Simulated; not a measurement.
The numbers below are computed, except where a source is named.
Question: Isoelectronic series with 14 electrons, each ion in its NIST ground configuration. Code: a radial shooting solver on a logarithmic mesh with Libxc functionals. Model: Dirac Kohn-Sham, PBE, spin-unpolarised, spherical densities, finite nucleus; open shells fill j = l - 1/2 first; Fermi nuclear charge, rms radius of each element as measured or else 0.836 A^(1/3) + 0.57 fm. Total energies (hartree) and mean radii <r> (bohr) (* marks an orbital that is empty in some or all of the ions):

ion    configuration  E (hartree)  3p3/2*   3p1/2   3s1/2
Si      [Ne] 3s2 3p2   -289.83857   2.800   2.791   2.164
Ti8+    [Ne] 3s2 3p2   -830.74831  0.9168  0.9121  0.8983
Zn16+   [Ne] 3s2 3p2  -1665.32930  0.5703  0.5650  0.5768
Sr24+   [Ne] 3s2 3p2  -2801.66556  0.4150  0.4088  0.4241
Pd32+   [Ne] 3s2 3p2  -4251.71794  0.3260  0.3188  0.3338
Xe40+   [Ne] 3s2 3p2  -6031.78612  0.2681  0.2598  0.2738
Sm48+   [Ne] 3s2 3p2   -8163.5607  0.2273  0.2178  0.2306
Yb56+   [Ne] 3s2 3p2  -10675.8105  0.1968  0.1861  0.1979
Pt64+   [Ne] 3s2 3p2  -13606.9725  0.1733  0.1612  0.1720
Rn72+   [Ne] 3s2 3p2  -17008.6212  0.1544  0.1408  0.1509
Pu80+   [Ne] 3s2 3p2  -20952.6073  0.1390  0.1237  0.1331

Estimate the row of No88+ ([Ne] 3s2 3p2).

Answer: E (hartree) -25542.9940; 3p3/2* 0.1260; 3p1/2 0.1089; 3s1/2 0.1177.

Run times: 12 timed runs behind this took 0.04 to 0.05 s of wall time each (median 0.04 s), on one thread (processor not recorded).
